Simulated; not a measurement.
Reactions of H₄MgOSSi (`[SiH3][O][Mg][SH]`).

Calculated with an electronic-structure code (gas phase, PBE0-D4/def2-TZVP geometries, no zero-point term in ΔE). CBS: MP2 limit from def2 TZ/QZ plus the TZ coupled-cluster correction, frozen cores. This one scheme is used for every species, atoms too. Functionals use def2-TZVPP. No spin–orbit coupling; open shells (•) take unrestricted orbitals. Spin–orbit coupling would lower the free atoms: a little for O, S, Si. Elements past krypton have def2 core potentials. For I, In, Mg, Se outer-core shells are correlated without core-valence functions, so the limit isn't a true one: a few kJ/mol of doubt a bond, and 10 to 20 or more in all where bonds break to atoms. Scalar relativity is left out up to krypton. Each species was taken in one conformer, which may not be the lowest.

| reaction | CCSD(T)/CBS(def2) (kJ/mol) |
| --- | --- |
| `[SiH3][O][Mg][SH]` + `NC(Cl)=[Se]` → `[SiH3]NC(Cl)=[Se]` + `[OH][Mg][SH]` | ? |
| `[SiH3][O][Mg][SH]` + `[NH2][Zn][OH]` → `[NH2][Zn][O][SiH3]` + `[OH][Mg][SH]` | 14 |
| `[SiH3][O][Mg][SH]` + `CC(Cl)I` → `[SiH3]C(Cl)I` + `C[O][Mg][SH]` | 199 |
| `[SiH3][O][Mg][SH]` + HCl → `[SH][Mg][Cl]` + `O[SiH3]` | ? |
| `[SiH3][O][Mg][SH]` + `C[N](C)[InH2]` → `C[N](C)[Mg][SH]` + `[SiH3][O][InH2]` | 73 |
| `[SiH3][O][Mg][SH]` + CH₃OH → `C[O][Mg][SH]` + `O[SiH3]` | 39 |
| `[SiH3][O][Mg][SH]` + `CO[Si]O` → `C[O][Mg][SH]` + `O[Si]O[SiH3]` | ? |
| `[SiH3][O][Mg][SH]` + NH₃ → `[NH2][Mg][O][SiH3]` + H₂S | 77 |
| `[SiH3][O][Mg][SH]` → 4 H• + Mg (atom) + O• + S• + Si• | 2504 |
| `[SiH3][O][Mg][SH]` + `CCCO` → `CC([SiH3])CO` + `[OH][Mg][SH]` | 133 |

Q: Fill in the missing values. (Estimate.)

A: Computed: `[SiH3][O][Mg][SH]` + `NC(Cl)=[Se]` → `[SiH3]NC(Cl)=[Se]` + `[OH][Mg][SH]`: +73.9 kJ/mol; `[SiH3][O][Mg][SH]` + HCl → `[SH][Mg][Cl]` + `O[SiH3]`: -39.6 kJ/mol; `[SiH3][O][Mg][SH]` + `CO[Si]O` → `C[O][Mg][SH]` + `O[Si]O[SiH3]`: +28.0 kJ/mol.

Largest T1 diagnostic: 0.017, for `C[N](C)[InH2]`.

Wall-clock times of runs on species here (2 to 15 atoms): PBE0-D4/def2-TZVPP single point (23 runs), 0.2 to 5.5 s each on 2 to 4 threads; PBE0-D4/def2-TZVP relaxation (23 runs), 0.6 s to 2.1 min each on 2 to 4 threads; CCSD(T)/def2-TZVPP single point (21 runs), 0.25 s to 15 min each on 2 to 4 threads, plus one NVIDIA H100 GPU for one of the runs; PBE0-D4/def2-TZVP vibrational analysis (22 runs), 1.5 s to 3.9 min each on 2 to 4 threads. They ran on various AMD EPYC and Arm Neoverse processors (where recorded). Some hosts and some GPUs were shared with other jobs. The program was a development build.
